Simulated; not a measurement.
`C[Se]BCl`, 8 atoms. Total charge 0; spin multiplicity 1. Correlated methods include outer-core shells of Se, which these sets cover unevenly. Scalar relativity is left out up to krypton. All runs use 4 threads of an Arm Neoverse V1 on a shared host. Correlated methods freeze the cores.

Question: How many basis functions does each run have, and how long does it take? RKS PBE0-D4/def2-TZVP relaxation (28 steps); RKS PBE0-D4/def2-SVP energy; RHF-CCSD(T)/def2-TZVPP energy; RKS ωB97M-V/def2-SVP energy; RKS ωB97M-V/def2-QZVPP energy; RKS CAM-B3LYP-D4/def2-TZVPP energy; RKS ωB97X-V/def2-TZVPP energy; RKS PBE-QIDH (frozen core)/def2-TZVPP energy; RHF-MP2/def2-QZVPP energy; direct RPA on PBE orbitals/def2-TZVPP energy; RHF-CCSD(T)/def2-SVP energy; RKS PBE0-D4/def2-QZVPP energy. (Best estimate.)

Answer: The calculation gave: Other jobs shared the machine, so times are rough.

```csv
level,job,functions,wall time,peak host memory (GiB)
RKS PBE0-D4/def2-SVP,energy,98,1.1 s,0.2
RKS CAM-B3LYP-D4/def2-TZVPP,energy,208,2.6 s,0.58
RHF-CCSD(T)/def2-SVP,energy,98,3.3 s,0.38
direct RPA on PBE orbitals/def2-TZVPP,energy,208,3.4 s,0.41
RKS ωB97M-V/def2-SVP,energy,98,3.8 s,0.29
RKS PBE-QIDH (frozen core)/def2-TZVPP,energy,208,3.9 s,0.48
RKS ωB97X-V/def2-TZVPP,energy,208,6 s,0.63
RKS PBE0-D4/def2-QZVPP,energy,393,6.5 s,1.4
RHF-MP2/def2-QZVPP,energy,393,14 s,1.9
RKS ωB97M-V/def2-QZVPP,energy,393,14 s,1.6
RHF-CCSD(T)/def2-TZVPP,energy,208,75 s,2.8
RKS PBE0-D4/def2-TZVP,relaxation (28 steps),171,76 s,0.45
```
